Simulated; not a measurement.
Values are calculated unless marked as measured or tabulated.
Task: Bh+, configuration [Rn] 5f14 6d4 7s2. Level of theory: scalar-relativistic Kohn-Sham, PW91, spin-polarised, spherical densities, finite nucleus; open shells are filled with parallel spins first (spin-orbit coupling, left out, can overturn this in heavy ions); Fermi nuclear charge, rms radius 5.97 fm (estimated from 0.836 A^(1/3) + 0.57 fm) (a radial shooting solver on a logarithmic mesh with Libxc functionals). Some entries of the table are withheld. Estimate them.

| orbital | occ. | eigenvalue (eV) | r(max) (bohr) | <1/r> (bohr^-1) |
|---|---|---|---|---|
| 1s down | 1 | -169884.2 | 0.005940 | 166.8 |
| 1s up | 1 | -169884.2 | 0.005940 | 166.8 |
| 2s up | 1 | -33828.62 | 0.03748 | 39.42 |
| 2s down | 1 | -33828.52 | 0.03748 | 39.42 |
| 2p up | 3 | -26222.85 | 0.03389 | 29.47 |
| 2p down | 3 | -26222.77 | 0.03389 | 29.47 |
| 3s up | 1 | -8949.894 | 0.1077 | 14.21 |
| 3s down | 1 | -8949.864 | 0.1077 | 14.21 |
| 3p up | 3 | -6905.305 | 0.1147 | 11.50 |
| 3p down | 3 | -6905.274 | 0.1147 | 11.50 |
| 3d up | 5 | -5538.374 | 0.09467 | 10.43 |
| 3d down | 5 | -5538.311 | 0.09467 | 10.43 |
| 4s up | 1 | -2489.942 | 0.2386 | 6.229 |
| 4s down | 1 | -2489.865 | 0.2386 | 6.229 |
| 4p up | 3 | -1826.844 | 0.2632 | 5.191 |
| 4p down | 3 | -1826.775 | 0.2632 | 5.191 |
| 4d up | 5 | -1306.047 | 0.2657 | 4.662 |
| 4d down | 5 | -1305.964 | 0.2657 | 4.662 |
| 4f up | 7 | -804.0042 | 0.2250 | 4.313 |
| 4f down | 7 | -803.9263 | 0.2250 | 4.313 |
| 5s up | 1 | -617.4691 | 0.4789 | 2.927 |
| 5s down | 1 | -617.2812 | 0.4789 | 2.927 |
| 5p up | 3 | -400.0762 | 0.5430 | 2.433 |
| 5p down | 3 | -399.9142 | 0.5430 | 2.433 |
| 5d up | 5 | -215.1541 | 0.6001 | 2.063 |
| 5d down | 5 | -214.9927 | 0.6002 | 2.064 |
| 6s up | 1 | -107.3965 | 0.9758 | 1.279 |
| 6s down | 1 | -106.4846 | 0.9734 | 1.287 |
| 6p up | 3 | -53.8999 | 1.191 | 0.9779 |
| 6p down | 3 | -52.1360 | 1.183 | 0.9884 |
| 5f up | 7 | -45.8762 | 0.6860 | 1.572 |
| 5f down | 7 | -45.4311 | 0.6856 | 1.580 |
| 7s up | 1 | -15.7635 | 2.340 | (1) |
| 6d up | 4 | (2) | 1.638 | 0.6287 |
| 7s down | 1 | -13.8112 | 2.382 | (3) |
| 6d down | 0 | (4) | 1.626 | 0.6210 |

Result: 
(1) 7s up <1/r> (bohr^-1): 0.4757
(2) 6d up eigenvalue (eV): -13.9720
(3) 7s down <1/r> (bohr^-1): 0.4581
(4) 6d down eigenvalue (eV): -11.6391

The calculation behind this took 0.49 s of wall time on one thread (processor not recorded).
